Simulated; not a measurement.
Results of a calculation; reference values are marked as such.
Hs II, 107 electrons, occupied as [Rn] 5f14 6d4 7s2 7d1 (not the ground configuration). Code: a radial shooting solver on a logarithmic mesh with Libxc functionals. Model: scalar-relativistic Kohn-Sham, r2SCAN, spin-polarised, spherical densities, finite nucleus; open shells are filled with parallel spins first (spin-orbit coupling, left out, can overturn this in heavy ions); meta-GGA in the generalised Kohn-Sham scheme; Fermi nuclear charge, rms radius 5.97 fm (estimated from 0.836 A^(1/3) + 0.57 fm).

Unscreened Slater integrals over Kohn-Sham orbitals (hartree). They are taken over the spin-up orbitals.

\begin{tabular}{lr}
integral & value \\ \hline
F0(7d,7d) & 0.14396 \\
F2(7d,7d) & 0.079541 \\
F4(7d,7d) & 0.053688 \\
F0(7d,7s) & 0.17887 \\
G2(7d,7s) & 0.010011 \\
F0(7d,6d) & 0.18248 \\
F2(7d,6d) & 0.032868 \\
F4(7d,6d) & 0.012880 \\
G0(7d,6d) & 0.0061631 \\
G2(7d,6d) & 0.0079754 \\
G4(7d,6d) & 0.0065532 \\
F0(7d,5f) & 0.18879 \\
F2(7d,5f) & 0.013202 \\
F4(7d,5f) & 0.0049575 \\
G1(7d,5f) & 0.0033128 \\
G3(7d,5f) & 0.0030982 \\
G5(7d,5f) & 0.0025356 \\
F0(7s,7s) & 0.36926 \\
F0(7s,6d) & 0.41089 \\
G2(7s,6d) & 0.14709 \\
F0(7s,5f) & 0.46992 \\
G3(7s,5f) & 0.024043 \\
F0(6d,6d) & 0.48968 \\
F2(6d,6d) & 0.26211 \\
F4(6d,6d) & 0.17570 \\
F0(6d,5f) & 0.61058 \\
F2(6d,5f) & 0.18287 \\
F4(6d,5f) & 0.091601 \\
G1(6d,5f) & 0.068998 \\
G3(6d,5f) & 0.059711 \\
G5(6d,5f) & 0.047467 \\
F0(5f,5f) & 1.1277 \\
F2(5f,5f) & 0.57097 \\
F4(5f,5f) & 0.37869 \\
F6(5f,5f) & 0.28057 \\
\end{tabular}

Derived for the open shells (J is the average intra-shell exchange parameter used in DFT+U). 6d: Racah B = F2/49 - 5 F4/441 = 0.003357 hartree, C = 35 F4/441 = 0.01394 hartree, C/B = 4.15, F4/F2 = 0.670, J = (F2 + F4)/14 = 0.03127 hartree. 7d: Racah B = F2/49 - 5 F4/441 = 0.001015 hartree, C = 35 F4/441 = 0.004261 hartree, C/B = 4.20, F4/F2 = 0.675, J = (F2 + F4)/14 = 0.009516 hartree.

Cost: the calculation behind this took 0.34 s on one thread (processor not recorded).
